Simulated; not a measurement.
Values are calculated unless marked as measured or tabulated.
Species: neutral plutonium. Configuration: [Rn] 5f(up 4.5, down 1.5) 7s2 (fractional occupations, a model configuration).

Code: a radial shooting solver on a logarithmic mesh with Libxc functionals. Model: scalar-relativistic Kohn-Sham, r2SCAN, spin-polarised, spherical densities, finite nucleus; meta-GGA in the generalised Kohn-Sham scheme; Fermi nuclear charge, rms radius 5.8948 fm.

Energy parts (hartree):
total: -29552.6696
kinetic: 35025.2248
electron-nucleus: -75060.1117
Hartree: 10973.2002
exchange-correlation: -490.9829

Orbitals (lengths in bohr, moments of r in powers of bohr; <r^-3> diverges for s and p1/2; r(90%) holds 90 % of the orbital's charge):
| orbital | occ. | eigenvalue (hartree) | <r^4> | <r^-3> | r(90%) | <r> |
|---|---|---|---|---|---|---|
| 1s up | 1 | -4494.826 | 1.748e-07 | - | 0.0245 | 0.01322 |
| 1s down | 1 | -4494.826 | 1.748e-07 | - | 0.0245 | 0.01322 |
| 2s up | 1 | -848.7466 | 0.00002367 | - | 0.0868 | 0.05548 |
| 2s down | 1 | -848.7468 | 0.00002367 | - | 0.0868 | 0.05548 |
| 2p up | 3 | -700.1098 | 0.00002202 | 52100 | 0.0851 | 0.05199 |
| 2p down | 3 | -700.1099 | 0.00002202 | 52100 | 0.0851 | 0.05199 |
| 3s up | 1 | -216.3184 | 0.0008321 | - | 0.210 | 0.1431 |
| 3s down | 1 | -216.3031 | 0.0008320 | - | 0.210 | 0.1431 |
| 3p up | 3 | -175.1263 | 0.001009 | 12770 | 0.221 | 0.1478 |
| 3p down | 3 | -175.1103 | 0.001009 | 12770 | 0.221 | 0.1478 |
| 3d up | 5 | -140.3727 | 0.0007832 | 1387 | 0.208 | 0.1347 |
| 3d down | 5 | -140.3606 | 0.0007831 | 1387 | 0.208 | 0.1347 |
| 4s up | 1 | -56.09123 | 0.01660 | - | 0.442 | 0.3092 |
| 4s down | 1 | -56.08392 | 0.01661 | - | 0.442 | 0.3092 |
| 4p up | 3 | -42.59804 | 0.02324 | 3396 | 0.481 | 0.3336 |
| 4p down | 3 | -42.59331 | 0.02324 | 3395 | 0.481 | 0.3337 |
| 4d up | 5 | -29.32505 | 0.02911 | 338.2 | 0.511 | 0.3460 |
| 4d down | 5 | -29.31924 | 0.02909 | 338.1 | 0.511 | 0.3460 |
| 4f up | 7 | -15.43267 | 0.03253 | 76.12 | 0.526 | 0.3406 |
| 4f down | 7 | -15.42003 | 0.03246 | 76.10 | 0.526 | 0.3405 |
| 5s up | 1 | -12.56865 | 0.2967 | - | 0.905 | 0.6420 |
| 5s down | 1 | -12.52416 | 0.2944 | - | 0.903 | 0.6408 |
| 5p up | 3 | -8.37693 | 0.4898 | 809.6 | 1.03 | 0.7227 |
| 5p down | 3 | -8.31365 | 0.4857 | 815.9 | 1.02 | 0.7211 |
| 5d up | 5 | -4.00703 | 0.9959 | 66.58 | 1.23 | 0.8448 |
| 5d down | 5 | -3.92705 | 0.9920 | 67.17 | 1.23 | 0.8430 |
| 5f up | 4.5 | -0.09900 | 17.94 | 6.550 | 2.32 | 1.404 |
| 5f down | 1.5 | -0.02315 | 35.48 | 6.241 | 2.53 | 1.495 |
| 6s up | 1 | -1.87358 | 7.331 | - | 2.02 | 1.420 |
| 6s down | 1 | -1.80311 | 7.622 | - | 2.04 | 1.431 |
| 6p up | 3 | -0.87480 | 18.90 | 126.7 | 2.56 | 1.766 |
| 6p down | 3 | -0.82579 | 20.15 | 121.6 | 2.60 | 1.789 |
| 7s up | 1 | -0.14771 | 582.6 | - | 6.08 | 4.137 |
| 7s down | 1 | -0.13997 | 672.1 | - | 6.30 | 4.282 |

The highest occupied level is 5f down at -0.630 eV. The spin density at the nucleus is 9.54 e/bohr^3 (1s 0.10, 2s -0.48, 3s -11.42, 4s 14.76, 5s -50.37, 6s 42.89, 7s 14.05). The density falls to 0.001 e/bohr^3 at r = 5.28 bohr.

The calculation behind this took 0.6 s (wall time) on one thread (processor not recorded).
